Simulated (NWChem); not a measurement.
System: CH₈BP; SMILES of its parts BC.P

Input file for NWChem:

```
start job
memory heap 200 mb stack 900 mb global 1100 mb
geometry units angstroms noautosym nocenter noautoz
  B      0.719121    -0.648190     0.000402
  H      1.407459    -0.558396    -1.012168
  H      1.407046    -0.558291     1.013250
  C     -0.403400    -1.806521     0.000304
  H      0.110791    -2.782438     0.000255
  H     -1.054202    -1.799230    -0.890492
  H     -1.054236    -1.799279     0.891110
  P     -0.113655     1.117818     0.000299
  H     -0.959451     1.484948     1.079265
  H     -0.957656     1.485849    -1.079757
  H      0.769755     2.224165     0.001546
end
basis spherical
  * library 6-311g**
end
dft
  xc b3lyp
  iterations 150
end
property
  shielding 8 1 2 4 5 6 8 9 11
  efieldgrad
end
task dft property
```

NWChem printed, in part:

```
             Northwest Computational Chemistry Package (NWChem) 7.3.0
             --------------------------------------------------------

                             Geometry "geometry" -> ""
                             -------------------------

 Output coordinates in angstroms (scale by  1.889725989 to convert to a.u.)

  No.       Tag          Charge          X              Y              Z
 ---- ---------------- ---------- -------------- -------------- --------------
    1 B                    5.0000     0.71912100    -0.64819000     0.00040200
    2 H                    1.0000     1.40745900    -0.55839600    -1.01216800
    3 H                    1.0000     1.40704600    -0.55829100     1.01325000
    4 C                    6.0000    -0.40340000    -1.80652100     0.00030400
    5 H                    1.0000     0.11079100    -2.78243800     0.00025500
    6 H                    1.0000    -1.05420200    -1.79923000    -0.89049200
    7 H                    1.0000    -1.05423600    -1.79927900     0.89111000
    8 P                   15.0000    -0.11365500     1.11781800     0.00029900
    9 H                    1.0000    -0.95945100     1.48494800     1.07926500
   10 H                    1.0000    -0.95765600     1.48584900    -1.07975700
   11 H                    1.0000     0.76975500     2.22416500     0.00154600

 Effective nuclear repulsion energy (a.u.)     106.0543320780

                              NWChem Property Module
                              ----------------------

  itol2e modified to match energy
  convergence criterion.

                                 NWChem DFT Module
                                 -----------------

 Summary of "ao basis" -> "ao basis" (spherical)
 ------------------------------------------------------------------------------
       Tag                 Description            Shells   Functions and Types
 ---------------- ------------------------------  ------  ---------------------
 B                          6-311g**                 8       18   4s3p1d
 H                          6-311g**                 4        6   3s1p
 C                          6-311g**                 8       18   4s3p1d
 P                          6-311g**                12       26   6s5p1d

  itol2e modified to match energy
  convergence criterion.

            General Information
            -------------------
          SCF calculation type: DFT
          Wavefunction type:  closed shell.
          No. of atoms     :    11
          No. of electrons :    34
           Alpha electrons :    17
            Beta electrons :    17
          Charge           :     0
          Spin multiplicity:     1
          Use of symmetry is: off; symmetry adaption is: off
          Maximum number of iterations: 150
          AO basis - number of functions:   110
                     number of shells:    60
          Convergence on energy requested:  1.00D-07
          Convergence on density requested:  1.00D-05
          Convergence on gradient requested:  5.00D-04

              XC Information
              --------------
                         B3LYP Method XC Potential
                     Hartree-Fock (Exact) Exchange  0.200
                        Slater Exchange Functional  0.800 local
                    Becke 1988 Exchange Functional  0.720 non-local
              Lee-Yang-Parr Correlation Functional  0.810
                  VWN I RPA Correlation Functional  0.190 local

[...]

          -----------------------------------------
          Chemical Shielding Tensors (GIAO, in ppm)
          -----------------------------------------

                                NWChem CPHF Module
                                ------------------

  scftype          =     RHF
  nclosed          =       17
  nopen            =        0
  variables        =     1581
  # of vectors     =        3
  tolerance        = 0.10D-03
  level shift      = 0.00D+00
  max iterations   =       50
  max subspace     =       30

 SCF residual:    3.1860497055243011E-005

Iterative solution of linear equations
  No. of variables     1581
  No. of equations        3
  Maximum subspace       30
        Iterations       50
       Convergence  1.0D-04

   iter   nsub   residual    time
   ----  ------  --------  ---------
     1      3    2.47D-01      65.1
     2      6    6.91D-03      71.7
     3      9    4.22D-04      78.2
     4     12    1.88D-05      84.7

      Atom:    1  B
        Diamagnetic
    191.4853     -0.8028      0.0013
     -0.8028    200.3973     -0.0001
      0.0013     -0.0001    182.9811

        Paramagnetic
    -47.8976      7.7353      0.0028
      7.7353    -60.4447     -0.0020
      0.0028     -0.0020    -59.6769

        Total Shielding Tensor
    143.5877      6.9325      0.0041
      6.9325    139.9526     -0.0021
      0.0041     -0.0021    123.3042

           isotropic =     135.6148
          anisotropy =      19.9832

          Principal Components and Axis System
                 1           2           3
              148.9370    134.6033    123.3042

      1         0.7917     -0.6109     -0.0003
      2         0.6109      0.7917      0.0002
      3         0.0001     -0.0004      1.0000

      Atom:    2  H
        Diamagnetic
     30.2151     -1.0565     -5.8151
     -1.0565     27.9425      0.3201
     -5.8151      0.3201     29.8799

        Paramagnetic
      0.7715      0.6385      2.4908
      0.6385      1.9165     -0.1339
      2.4908     -0.1339     -1.3115

        Total Shielding Tensor
     30.9866     -0.4180     -3.3243
     -0.4180     29.8591      0.1862
     -3.3243      0.1862     28.5684

           isotropic =      29.8047
          anisotropy =       5.3515

          Principal Components and Axis System
                 1           2           3
               33.3724     29.8037     26.2380

      1         0.8134      0.0900      0.5748
      2        -0.1269      0.9916      0.0243
      3        -0.5678     -0.0927      0.8180

      Atom:    3  C
        Diamagnetic
    246.0403      5.9580      0.0010
      5.9580    247.6522      0.0007
      0.0010      0.0007    240.9086

        Paramagnetic
    -62.3726     -5.5964     -0.0103
     -5.5964    -61.4601      0.0031
     -0.0103      0.0031    -52.2816

        Total Shielding Tensor
    183.6678      0.3616     -0.0093
      0.3616    186.1921      0.0038
     -0.0093      0.0038    188.6270

           isotropic =     186.1623
          anisotropy =       3.6971

          Principal Components and Axis System
                 1           2           3
              188.6270    186.2429    183.6170

      1        -0.0018      0.1391      0.9903
      2         0.0013      0.9903     -0.1391
      3         1.0000     -0.0010      0.0019

      Atom:    4  H
        Diamagnetic
     27.2231     -3.6181     -0.0001
     -3.6181     37.8339      0.0008
     -0.0001      0.0008     24.1775

        Paramagnetic
      2.0008      1.2917     -0.0005
      1.2917     -0.4816      0.0001
     -0.0005      0.0001      3.0488

        Total Shielding Tensor
     29.2239     -2.3264     -0.0006
     -2.3264     37.3524      0.0009
     -0.0006      0.0009     27.2263

           isotropic =      31.2675
          anisotropy =      10.0554

          Principal Components and Axis System
                 1           2           3
               37.9711     28.6052     27.2263

      1        -0.2570      0.9664      0.0003
      2         0.9664      0.2570     -0.0000
      3         0.0001     -0.0003      1.0000

      Atom:    5  H
        Diamagnetic
     30.3642      2.1752      6.7478
      2.1752     27.3902      1.2174
      6.7478      1.2174     32.0523

        Paramagnetic
      1.6667     -0.4361     -2.3910
     -0.4361      2.9094     -0.0836
     -2.3910     -0.0836      1.5153

        Total Shielding Tensor
     32.0308      1.7391      4.3569
      1.7391     30.2996      1.1338
      4.3569      1.1338     33.5676

           isotropic =      31.9660
          anisotropy =       8.6840

          Principal Components and Axis System
                 1           2           3
               37.7554     29.9814     28.1613

      1         0.6336      0.1011      0.7671
      2         0.2587      0.9067     -0.3331
      3         0.7292     -0.4095     -0.5483

      Atom:    6  P
        Diamagnetic
    965.6626     -0.7022      0.0000
     -0.7022    968.9071     -0.0005
      0.0000     -0.0005    964.9760

        Paramagnetic
   -548.9743    -39.1615     -0.0123
    -39.1615   -478.6948     -0.0063
     -0.0123     -0.0063   -560.3454

        Total Shielding Tensor
    416.6883    -39.8636     -0.0122
    -39.8636    490.2123     -0.0068
     -0.0122     -0.0068    404.6306

           isotropic =     437.1770
          anisotropy =     105.7502

          Principal Components and Axis System
                 1           2           3
              507.6772    404.6306    399.2233

      1        -0.4013     -0.0024      0.9159
      2         0.9160     -0.0010      0.4013
      3        -0.0000      1.0000      0.0026

      Atom:    7  H
        Diamagnetic
     28.4878     -3.0895     -7.1891
     -3.0895     25.6202      3.7421
     -7.1891      3.7421     31.6572

        Paramagnetic
     -0.7828      0.7922      3.2988
      0.7922      0.6352     -0.8597
      3.2988     -0.8597     -2.3670

[...]
```

Level: B3LYP/6-311G** (spherical d), GIAO. The geometry was optimised at PBE0/def2-SVP. NWChem prints the field gradient with the sign opposite to the second derivative of the potential. The output numbers the shielded atoms by their place in the input's list. The printed shielding anisotropy is the first printed principal value minus the mean of the other two.
